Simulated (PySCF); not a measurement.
A side-by-side comparison of computed properties.

First species: C₂H₉Cl₃Si₄.
Z-matrix (Å and degrees, GFN2-xTB geometry), rows numbered from 1:
```
C 
Si  1  1.9039
Si  2  2.3899  1  113.69
Cl  3  2.0413  2  116.95  1   -12.26
Si  3  2.3851  2   90.28  1   106.98
C   5  1.9274  3  109.39  2  -101.13
Cl  6  1.7845  5  108.40  3    55.05
Si  5  2.3770  3   89.25  2     7.95
Cl  8  2.0621  2  109.70  1   141.68
H   1  1.0857  2  110.27  3   -48.90
H   1  1.0864  2  112.40  3  -168.99
H   1  1.0862  2  111.28  3    70.24
H   2  1.4762  1  105.78  3  -129.57
H   3  1.4689  2  117.37  1  -135.02
H   5  1.4777  3  122.57  2   140.99
H   6  1.0874  5  114.14  3   173.44
H   6  1.0870  5  112.81  3   -62.44
H   8  1.4679  2  123.76  1    21.51
```

Second species: C₆H₉FOSi.
SMILES: `C=C(C)[C@]1(O[SiH3])C=C1F`

Levels: PBE0/pcSseg-1 for dipole moment, HOMO energy, LUMO energy and HOMO–LUMO gap; GFN2-xTB for rotational constant A and rotational constant C. Geometries: GFN2-xTB. All species are isolated and taken at one optimised geometry, non-relativistic unless stated; the electronic structure was computed with PySCF and density fitting.

The conformers computed, where there is a choice (atom-mapped SMILES and torsion angles):
- `[CH3:1][Si@H:2]1[Si@@H:3]([Cl:4])[Si@@H:5]([CH2:6][Cl:7])[Si@@H:8]1[Cl:9]`: Si3–Si5–C6–Cl7 55°
- `[CH2:1]=[C:2]([CH3:3])[C@:4]1([O:5][SiH3:6])[CH:7]=[C:8]1[F:9]`: C1–C2–C4–O5 1°, C2–C4–O5–Si6 176°

| property | column X | column Y |
| --- | --- | --- |
| dipole moment | 1.32 D | 0.71 D |
| HOMO energy | -7.09 eV | -7.31 eV |
| LUMO energy | -0.08 eV | -2.18 eV |
| HOMO–LUMO gap | 7.01 eV | 5.13 eV |
| rotational constant A | 1.751 GHz | 0.679 GHz |
| rotational constant C | 0.797 GHz | 0.364 GHz |

(1) Which column belongs to which species?

(2) How does each property change from the first species to the second?

Results:

(1) Column X is the second species and column Y the first. The first has 18 atoms and 128 electrons, the second 18 and 76.

(2) dipole moment +0.61 D; HOMO energy +0.22 eV; LUMO energy +2.10 eV; HOMO–LUMO gap +1.88 eV; rotational constant A +1.072 GHz; rotational constant C +0.433 GHz.

On the first: The dipole equals about 2.4 × 10⁻³⁰ C·m (1 D = 3.33564 × 10⁻³⁰ C·m).

On the second: A dipole of 1.32 D is allowed in C1, and pure rotational transitions are dipole-allowed. The dipole matches unit charges of opposite sign 0.28 Å apart (1 e·Å = 4.8032 D).

Of two timed runs behind this (PBE0/pcSseg-1 NMR shielding; inputs of 18 atoms), the shorter took 81 s of wall time and the longer 2 min, on one thread of Arm Neoverse N1. The hosts were shared, so the times are rough.
